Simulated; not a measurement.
Reactions of `FB(CCl)[SiH2]S`.

Calculated with an electronic-structure code (gas phase, PBE0-D4/def2-TZVP geometries, no zero-point term in ΔE). CCSD(T)/CBS is the MP2 limit (def2-TZVPP, def2-QZVPP) plus CCSD(T) − MP2 in def2-TZVPP, frozen cores. This one scheme is used for every species. def2 core potentials past Kr. For Ge, Sn outer-core shells are correlated without core-valence functions, which leaves a few kJ/mol of doubt a bond. Scalar relativity is left out up to krypton. Each species was taken in one conformer, which may not be the lowest. Close contacts that the SMILES don't draw, and that count in the energies: Cl···B 2.18 Å in `[AlH2][BH]CCl`; Cl···B 2.14 Å in `S[SiH2]BCCl`.

```tsv
reaction	HF/CBS(def2) (kJ/mol)	CCSD(T)/CBS(def2) (kJ/mol)
`FB(CCl)[SiH2]S` + `CC(=S)CF` → `FCC(=S)[SiH2]S` + `CB(F)CCl`	-46	-54
`FB(CCl)[SiH2]S` + `[ZnH2]` → `F[B]([ZnH])CCl` + `[SiH3]S`	-2	4
`FB(CCl)[SiH2]S` + `[SnH4]` → `Cl[CH2][SnH3]` + `FB[SiH2]S`	34	37
`FB(CCl)[SiH2]S` + `COCO` → `OCO[SiH2]S` + `CB(F)CCl`	-231	-216
`FB(CCl)[SiH2]S` + `C=C[SiH3]` → `FB[SiH2]S` + `[SiH3]/C=C\CCl`	36	45
`FB(CCl)[SiH2]S` + `[BH2][AlH2]` → `[AlH2][BH]CCl` + `FB[SiH2]S`	18	4
`FB(CCl)[SiH2]S` + `[CH3][GeH2][F]` → `[F][GeH2][SiH2]S` + `CB(F)CCl`	-53	-41
`FB(CCl)[SiH2]S` + CH₄ → `CB(F)CCl` + `[SiH3]S`	-46	-24
`FB(CCl)[SiH2]S` + H₂ → `S[SiH2]BCCl` + H–F	122	103
`FB(CCl)[SiH2]S` + `C#[C][ZnH]` → `F[B]([ZnH])CCl` + `C#C[SiH2]S`	18	21
```

Largest T1 diagnostic: 0.016, for `[ZnH2]`.

Wall times of runs on species here (2 to 12 atoms): PBE0-D4/def2-TZVPP single point (24 runs), 0.05 to 5 s each on 2 to 4 threads; CCSD(T)/def2-TZVPP single point (21 runs), 0.1 s to 4.5 min each on 2 to 4 threads, plus one NVIDIA H100 GPU for one of the runs. They ran on various AMD EPYC, Arm Neoverse and Intel Xeon processors (where recorded). Some hosts and some GPUs were shared, so the times are rough. The program was a development build.
